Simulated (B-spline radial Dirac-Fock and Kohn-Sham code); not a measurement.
Binding energies of Fr⁴³⁺

System: the Fr⁴³⁺ ion, 1s2 2s2 2p6 3s2 3p6 3d10 4s2 4p6 4d8; nuclear rms radius 5.6951 fm (A = 223).

Method: Dirac-Fock energy differences between relaxed states, corrected for Breit and QED terms. Computed with an atomic code on a B-spline grid. Correlation energy is missing from these numbers. Energies are counted from the vacuum level. Subshells whose hole state is unreliable or did not converge are left out.

All terms are in eV, carry their sign (relaxation lowers the binding energy) and add up to the binding energy; ⟨r⟩ is the mean radius of the orbital in the initial state.

```
subshell  −ε (Koopmans)  relaxation    Gaunt  retardation  self-energy  vacuum polarisation  binding energy  ⟨r⟩ (bohr)
       K       103782.5      -70.14  -438.96        42.13      -273.18                63.05        103105.4       0.015
      L1        20737.2      -30.78   -52.96         4.13       -43.03                 9.48         20624.0       0.061
      L2        20001.7      -36.06   -88.89         8.96        -2.66                 0.88         19883.9       0.050
      L3        17089.4      -31.14   -58.41        13.36        -3.80                -0.30         17009.1       0.060
      M1         6625.6       -9.20   -11.01         0.87       -10.25                 2.23          6598.2       0.158
      M2         6297.4      -10.27   -18.18         1.57        -0.89                 0.23          6269.8       0.149
      M3         5616.5       -8.62   -11.78         2.78        -1.02                -0.09          5597.7       0.166
      N1         2887.4       -1.58    -3.38         0.33        -3.14                 0.69          2880.3       0.327
      N2         2737.6       -1.71    -5.40         0.52        -0.26                 0.07          2730.8       0.323
      N3         2528.4       -1.41    -3.48         0.90        -0.31                -0.03          2524.0       0.349
    N4,5         2270.0       -1.52    -1.89         0.30         0.13                -0.03          2267.0       0.346
```

For the deepest level, K (1s), the Breit terms make up -0.385 % of the binding energy, QED -0.204 % and orbital relaxation -0.068 %.

Spin-orbit splittings: 2p 2874.8 eV, 3p 672.1 eV, 4p 206.7 eV.

Going to the tabulated ground configuration of the next ion removes an electron from N4,5 (4d), computed at 2267.0 eV. NIST lists 2247 ± 4 eV as the ionisation energy of this species (theoretical), -19.97 eV from the computed value. Where a p, d or f shell is open in either ion the computed value averages over both j values and all terms, while the table refers to the lowest levels; that difference holds spin-orbit splitting (largest in heavy or highly charged ions), term energies where several electrons share open shells, and correlation, and it can reach 10 % or more.
